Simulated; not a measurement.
Og, 118 electrons, occupied as [Rn] 5f14 6d10 7s2 7p6 (a chosen configuration; the ground configuration is not known).

Calculated with a radial shooting solver on a logarithmic mesh with Libxc functionals: scalar-relativistic Kohn-Sham, LDA (Slater exchange, Perdew-Wang correlation), spin-polarised, spherical densities, finite nucleus; Fermi nuclear charge, rms radius 6.14 fm (estimated from 0.836 A^(1/3) + 0.57 fm).

Energy parts (Ry):
total: -108262.3616
kinetic: 150987.7479
electron-nucleus: -295444.2281
Hartree: 37655.5119
exchange-correlation: -1461.3933

Orbitals (lengths in bohr, moments of r in powers of bohr):
| orbital | occ. | eigenvalue (Ry) | <1/r> | <r> | <r^4> |
|---|---|---|---|---|---|
| 1s | 2 | -16355.52 | 217.0 | 0.008808 | 4.372e-08 |
| 2s | 2 | -3424.386 | 51.14 | 0.03709 | 5.104e-06 |
| 2p | 6 | -2464.561 | 33.78 | 0.03877 | 7.052e-06 |
| 3s | 2 | -930.7348 | 17.88 | 0.09766 | 0.0001848 |
| 3p | 6 | -676.6629 | 13.25 | 0.1093 | 0.0003035 |
| 3d | 10 | -539.5451 | 11.78 | 0.1015 | 0.0002504 |
| 4s | 2 | -274.1228 | 7.767 | 0.2082 | 0.003425 |
| 4p | 6 | -192.1200 | 6.064 | 0.2387 | 0.006034 |
| 4d | 10 | -140.1343 | 5.387 | 0.2470 | 0.007380 |
| 4f | 14 | -94.06822 | 5.007 | 0.2331 | 0.006476 |
| 5s | 2 | -75.91999 | 3.706 | 0.4066 | 0.04729 |
| 5p | 6 | -48.14215 | 2.941 | 0.4780 | 0.09183 |
| 5d | 10 | -28.77632 | 2.520 | 0.5353 | 0.1518 |
| 5f | 14 | -11.39105 | 2.114 | 0.6112 | 0.2940 |
| 6s | 2 | -16.33260 | 1.742 | 0.8022 | 0.7061 |
| 6p | 6 | -8.25013 | 1.334 | 0.9995 | 1.752 |
| 6d | 10 | -2.66629 | 1.001 | 1.299 | 5.595 |
| 7s | 2 | -2.05990 | 0.7271 | 1.790 | 18.65 |
| 7p | 6 | -0.53742 | 0.4698 | 2.692 | 110.1 |

The highest occupied level is 7p at -7.312 eV. The electron density at the nucleus is 7.147e+07 e/bohr^3 (large components only).

Timing: the calculation behind this took 0.33 s of wall time on one thread (processor not recorded).
